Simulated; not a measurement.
A set of 12 reactions (ligand exchange), with CCSD(T)/CBS values in kJ/mol:

```csv
reaction,ΔE
`O[BH][GeH3]` + `N=CBO` → `OB/C=[N]/[GeH3]` + `BO`,4.6
`[Cl][Al]([Cl])[GeH3]` + CH₃OH → `C[O][Al]([Cl])[Cl]` + GeH₄,-97.1
`FBN[SiH3]` + `[OH][InH][Br]` → `[SiH3][O][InH][Br]` + `NBF`,-66.3
`C/N=C\[Se][AlH2]` + `N=C[SiH3]` → `[AlH2]/[N]=C\[SiH3]` + `C/N=C/[SeH]`,43.3
`C[NH][SnH3]` + `CSS` → `CS[S][SnH3]` + CH₃NH₂,-75.8
`C=C=C([SiH3])CCl` + `N=C(O)[SiH3]` → `N=C([SiH3])O[SiH3]` + `C=C=CCCl`,-73.3
`F[B]([AlH2])[SiH3]` + `NCN` → `NC[NH][AlH2]` + `FB[SiH3]`,-141.2
`[CH3][Al]([Cl])[BH]S` + NH₃ → `NBS` + `[CH3][AlH][Cl]`,-125.1
`O[SiH](F)N[SiH2]F` + HI → `O[SiH](F)I` + `N[SiH2]F`,-10.5
`F[SiH2]C[SiH2]F` + `O[SiH2]S` → `O[SiH2]S[SiH2]F` + `C[SiH2]F`,-60.5
`BN(B)CC` + `C[SiH](F)P` → `BP[SiH](C)F` + `BNCC`,54.7
`BC(O)[SiH2]C` + `OB(O)S` → `C[SiH2]SB(O)O` + `BCO`,-69.0
```

Computed with an electronic-structure code on PBE0-D4/def2-TZVP structures; ΔE is electronic, products minus reactants. CCSD(T)/CBS adds triple-zeta CCSD(T) − MP2 to the extrapolated MP2 energy (def2 sets, frozen cores). This one scheme is used for every species. Double bonds are as drawn, so ΔE can hold a change between cis and trans. Functionals use def2-TZVPP. B3LYP here is the variant with VWN-RPA as its local correlation; programs differ in this. Elements past krypton have def2 core potentials. For Br, Ge, I, In, Se, Sn outer-core shells are correlated without core-valence functions, which leaves a few kJ/mol of doubt a bond. Scalar relativity is left out up to krypton. One conformer a species, not always the lowest. Close contacts that the SMILES don't draw, and that count in the energies: O···B 1.68 Å in `BCO`.

Task: Give the mean, mean absolute and largest difference (level minus CCSD(T)/CBS, kJ/mol) for: PBE-D4, PBE0-D4, B3LYP-D4, ωB97M-V, B2PLYP, PBE, B3LYP, HF/def2-TZVPP, SCS-MP2/def2-TZVPP, CCSD(T)/def2-TZVPP, HF/def2-QZVPP, SCS-MP2/def2-QZVPP, HF/CBS(def2), CCSD/CBS(def2). (Estimate.)

Result: the program gave:
| level | mean | mean absolute | largest |
| --- | --- | --- | --- |
| PBE-D4 | 2.3 | 8.7 | 16.3 |
| PBE0-D4 | 1.3 | 5.9 | 12.5 |
| B3LYP-D4 | -2.2 | 3.7 | -14.4 |
| ωB97M-V | -1.1 | 2.7 | -10.1 |
| B2PLYP | -3.4 | 4.3 | -13.8 |
| PBE | 2.0 | 8.7 | 17.1 |
| B3LYP | -2.6 | 5.1 | -20.1 |
| HF/def2-TZVPP | -5.6 | 11.9 | -22.6 |
| SCS-MP2/def2-TZVPP | -3.7 | 6.5 | -11.9 |
| CCSD(T)/def2-TZVPP | 0.3 | 2.7 | 8.6 |
| HF/def2-QZVPP | -6.0 | 12.8 | -23.0 |
| SCS-MP2/def2-QZVPP | -4.1 | 5.4 | -11.3 |
| HF/CBS(def2) | -6.0 | 12.9 | -23.1 |
| CCSD/CBS(def2) | -0.3 | 1.8 | -3.4 |

The largest T1 diagnostic in the set is 0.015, for `[AlH2]/[N]=C\[SiH3]` (customary mark 0.02).

CCSD(T)/CBS is a level of theory with its own doubt, and the functionals carry their triple-zeta basis error, so these figures describe this set and don't rank the functionals.

Wall-clock times of runs on species here (2 to 14 atoms): PBE-D4/def2-TZVPP single point (48 runs), 0.4 to 4.4 s each on 2 to 4 threads, plus one NVIDIA H100 GPU for 3 of the runs; B3LYP-D4/def2-TZVPP single point (48 runs), 0.4 to 9.5 s each on 2 to 4 threads, plus one NVIDIA H100 GPU for 3 of the runs; wB97M-V/def2-TZVPP single point (48 runs), 1.2 to 22 s each on 2 to 4 threads, plus one NVIDIA H100 GPU for 3 of the runs; MP2/def2-QZVPP single point (42 runs), 3.3 to 47 s each on 2 to 4 threads, plus one NVIDIA H100 GPU for 3 of the runs; CCSD(T)/def2-QZVPP single point (6 runs), 2.6 s to 2.8 min each on 2 threads; PBE0-D4/def2-TZVP vibrational analysis (39 runs), 3.6 s to 4.2 min each on 2 to 4 threads. They ran on various AMD EPYC, Arm Neoverse and Intel Xeon processors (where recorded). Some hosts and some GPUs were shared, so the times are rough. The program was a development build.
